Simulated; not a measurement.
All-electron atom: the thorium ion Th66+ in [Ar] 3d6.

Calculated with a radial shooting solver on a logarithmic mesh with Libxc functionals: scalar-relativistic Kohn-Sham, PBEsol, spin-polarised, spherical densities, finite nucleus; open shells are filled with parallel spins first (spin-orbit coupling, left out, can overturn this in heavy ions); Fermi nuclear charge, rms radius 5.7848 fm.

Energy parts (hartree):
part                       energy
total                 -22011.1317
kinetic                26244.1715
electron-nucleus      -50798.2564
Hartree                 2812.1219
exchange-correlation    -269.1687

Orbitals (lengths in bohr, moments of r in powers of bohr; r(90%) holds 90 % of the orbital's charge):
\begin{tabular}{lrrrrrr}
orbital & occ. & eigenvalue (hartree) & r(90%) & <r> & <r^2> & <r^4> \\ \hline
1s up & 1 & -4212.705 & 0.0261 & 0.01411 & 0.0002786 & 2.202e-07 \\
1s down & 1 & -4212.687 & 0.0261 & 0.01411 & 0.0002786 & 2.201e-07 \\
2s up & 1 & -920.0148 & 0.0920 & 0.05901 & 0.004140 & 0.00002986 \\
2s down & 1 & -919.1690 & 0.0920 & 0.05898 & 0.004135 & 0.00002979 \\
2p up & 3 & -798.7940 & 0.0891 & 0.05458 & 0.003646 & 0.00002635 \\
2p down & 3 & -798.0733 & 0.0891 & 0.05453 & 0.003640 & 0.00002627 \\
3s up & 1 & -343.8485 & 0.215 & 0.1474 & 0.02484 & 0.0009143 \\
3s down & 1 & -342.8257 & 0.216 & 0.1476 & 0.02490 & 0.0009187 \\
3p up & 3 & -309.2985 & 0.222 & 0.1493 & 0.02580 & 0.001018 \\
3p down & 3 & -308.2988 & 0.222 & 0.1495 & 0.02587 & 0.001024 \\
3d up & 5 & -281.5914 & 0.205 & 0.1339 & 0.02076 & 0.0007218 \\
3d down & 1 & -280.3390 & 0.205 & 0.1342 & 0.02085 & 0.0007287 \\
4s up & 0 & -175.8056 & 0.401 & 0.2839 & 0.09079 & 0.01136 \\
4s down & 0 & -175.4372 & 0.401 & 0.2844 & 0.09107 & 0.01143 \\
4p up & 0 & -162.3259 & 0.417 & 0.2928 & 0.09722 & 0.01319 \\
4p down & 0 & -161.9731 & 0.418 & 0.2933 & 0.09755 & 0.01328 \\
\end{tabular}

The highest occupied level is 3d down at -7628.4 eV. The electron density at the nucleus is 5.683e+06 e/bohr^3 (large components only). The spin density at the nucleus is -235.7 e/bohr^3 (1s -41.0, 2s -574.3, 3s 379.5). Spin moment in Bohr magnetons: 4. For comparison, the ionisation energy in NIST's Atomic Spectra Database is 7650 eV (theoretical). In exact Kohn-Sham theory the highest level is minus the ionisation energy, but local and semilocal functionals leave it too shallow, through self-interaction and a potential that decays too fast; potentials with the right tail come closer.

Timing: the calculation behind this needed 0.13 s (wall time) on one thread (processor not recorded).
